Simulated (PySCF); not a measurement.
The vertical singlet excitations below were computed for one of the candidates. Computed with PySCF, TDDFT CAM-B3LYP/def2-SVPD, vertical, gas phase, core orbitals frozen in the response. Geometries: GFN2-xTB, one conformer each.

```
state  E (eV)       f   main configurations (H = HOMO, L = LUMO)
   S1    6.18  0.0033         H→L (66%), H-1→L (14%), H-2→L (9%)
   S2    6.99   0.343                                H-1→L (76%)
   S3    7.07   0.061                     H-2→L (61%), H→L (20%)
   S4    7.28   0.010                   H→L+1 (68%), H→L+3 (12%)
   S5    7.39  0.0057  H→L+2 (34%), H-1→L+2 (34%), H-1→L+1 (21%)
   S6    7.66  0.0069                 H-1→L+1 (49%), H→L+2 (21%)
   S7    7.79  0.0036                 H-1→L+2 (46%), H→L+2 (31%)
   S8    8.01   0.019                   H-3→L (62%), H-2→L (10%)
```

Triplets computed (Tamm–Dancoff): 4.27, 5.82, 6.68 eV.

Question: Which candidate is it? All have the formula C5H10OSi.
A. `C=C1COCC[SiH2]1`
B. `CC(=O)[C@@H]1C[C@@H]1[SiH3]`
C. `C=C1[SiH2][C@H]1COC`
D. `C=C[C@@H](C=O)C[SiH3]`

Answer: A. Its S1, at 6.18 eV, is the highest among the candidates; the nearest of the others has S1 at 5.16 eV. S1 is HOMO→LUMO (66%), HOMO-1→LUMO (14%), HOMO-2→LUMO (9%). Löwdin shares by element: HOMO oxygen 40%, carbon 32% or more (atoms not listed hold the other 28%); LUMO carbon 56% or more, silicon 10%, hydrogen 6% or more (atoms not listed hold the other 28%). At the same level the other candidates give, for their lowest levels:
- `CC(=O)[C@@H]1C[C@@H]1[SiH3]`: 4.74 eV (f 0.001); 6.74 eV (f 0.097); 7.09 eV (f 0.015); 7.43 eV (f 0.040); 7.67 eV (f 0.040); T1 4.24 eV; HOMO -8.96, LUMO 0.37 eV
- `C=C[C@@H](C=O)C[SiH3]`: 4.25 eV (f 0.003); 6.45 eV (f 0.115); 7.13 eV (f 0.063); 7.37 eV (f 0.042); 7.40 eV (f 0.072); T1 3.66 eV; HOMO -8.91, LUMO -0.05 eV
- `C=C1[SiH2][C@H]1COC`: 5.16 eV (f 0.000); 6.12 eV (f 0.013); 6.46 eV (f 0.227); 6.61 eV (f 0.147); 6.71 eV (f 0.049); T1 4.12 eV; HOMO -8.36, LUMO 0.60 eV

Timing: 4 timed runs behind this (TDDFT CAM-B3LYP/def2-SVPD; inputs of 17 atoms) took 89 s to 1.8 min of wall time each, on one thread of Arm Neoverse N1 or Intel Xeon at 2.5 GHz. The hosts were shared, so the times are rough.
